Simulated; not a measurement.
Values are calculated unless marked as measured or tabulated.
All-electron atom: Fl I in [Rn] 5f14 6d10 7s2 7p2 (a chosen configuration; the ground configuration is not known). Code: a radial shooting solver on a logarithmic mesh with Libxc functionals. Model: Dirac Kohn-Sham, B86b exchange with PBE correlation, spin-unpolarised, spherical densities, point nucleus; open shells fill j = l - 1/2 first. Some entries of the table are withheld. Estimate them.

orbital,occ.,eigenvalue (eV),<r> (bohr),<r^2> (bohr^2)
1s1/2,2,-202988.4,0.009360,0.0001293
2s1/2,2,-41639.84,0.03848,0.001835
2p1/2,2,-40314.34,0.02983,0.001181
2p3/2,4,-28204.96,0.04370,0.002336
3s1/2,2,-11190.64,0.1026,0.01225
3p1/2,2,-10612.91,0.09506,0.01074
3p3/2,4,-7672.577,0.1198,0.01675
3d3/2,4,-6886.199,0.1020,0.01223
3d5/2,6,-6400.771,0.1086,0.01373
4s1/2,2,-3223.389,0.2206,(1)
4p1/2,2,-2952.992,0.2167,0.05375
4p3/2,4,-2110.306,0.2616,0.07783
4d3/2,4,-1726.319,0.2527,0.07362
4d5/2,6,-1594.396,0.2644,0.08033
4f5/2,6,-1091.215,0.2435,0.06835
4f7/2,8,-1052.182,0.2489,0.07128
5s1/2,2,-850.4107,0.4355,0.2125
5p1/2,2,-731.4613,0.4432,0.2210
5p3/2,4,-487.3501,0.5304,0.3158
5d3/2,4,-324.6993,0.5586,0.3535
5d5/2,6,-290.9447,0.5838,0.3859
6s1/2,2,-160.3252,0.8807,0.8640
6p1/2,2,(2),0.9388,0.9854
5f5/2,6,-98.0793,(3),0.5156
5f7/2,8,-90.7221,(4),0.5404
6p3/2,4,(5),1.168,1.528
6d3/2,4,-16.9181,1.499,2.586
7s1/2,2,-13.4794,2.195,5.445
6d5/2,6,-12.6752,1.620,3.041
7p1/2,2,-4.9259,2.815,9.208
7p3/2,0,-1.3753,4.429,23.47

Answer. 
(1) 4s1/2 <r^2> (bohr^2): 0.05521
(2) 6p1/2 eigenvalue (eV): -117.1296
(3) 5f5/2 <r> (bohr): 0.6670
(4) 5f7/2 <r> (bohr): 0.6828
(5) 6p3/2 eigenvalue (eV): -64.1032

Timing: the calculation behind this took 0.25 s of wall time on one thread (processor not recorded).
